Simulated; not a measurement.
Harmonic frequencies (cm⁻¹) at PBE0-D4/def2-TZVP from the program: 120, 165, 187, 293, 318, 369, 396, 428, 498, 564, 600, 703, 729, 777, 886, 921, 1909, 1935, 2219, 2707, 3912.

Each molecule was computed in one conformer, which needn't be the lowest.

Problem. Which molecule is it?
A. `F[SiH]1[CH2][GaH]1`
B. `O[SiH]([AlH2])S`
C. `[AlH2][O][SiH2]S`
D. `N=C(F)CCl`

Solution. B.

Wall times of runs on species here: PBE0-D4/def2-TZVP vibrational analysis (4 runs), 2.3 to 2.9 min each. They ran on 2 threads of Arm Neoverse V1 or Arm Neoverse V2. Shared hosts; development build.
